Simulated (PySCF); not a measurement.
C2H5S, charge -1, singlet, geometry from GFN2-xTB.

Here is a job for PySCF.
```python
from pyscf import gto, scf, dft

mol = gto.Mole()
mol.atom = '''
    C     1.478516    0.680608   -0.016308
    C    -0.042451    0.783498    0.002695
    S    -0.840178   -0.838090    0.008016
    H    -0.360887    1.341652    0.896628
    H    -0.382751    1.346578   -0.880024
    H     1.949448    1.670861   -0.019357
    H     1.821177    0.130413    0.859526
    H     1.799483    0.135301   -0.903345
'''
mol.basis = '6-31g*'
mol.charge = -1
mol.spin = 0
mol.verbose = 4
mol.build()

mf = dft.RKS(mol)
mf.xc = 'camb3lyp'
mf.grids.atom_grid = (99, 590)
mf.grids.prune = None
mf.kernel()
```

Q: What does this run give for the nuclear repulsion energy, number of basis functions, Mulliken (on the basis functions themselves) charges in atom order?

A: 
```yaml
nuclear_repulsion_energy: 98.1913 Eh
number_of_basis_functions: 56
Mulliken (on the basis functions themselves) charges in atom order: C1 -0.39, C2 -0.29, S3 -0.77, H4 0.08, H5 0.08, H6 0.05, H7 0.12, H8 0.12
```

Q: Roughly what does it cost on one core?

A: very roughly 20 core-seconds.
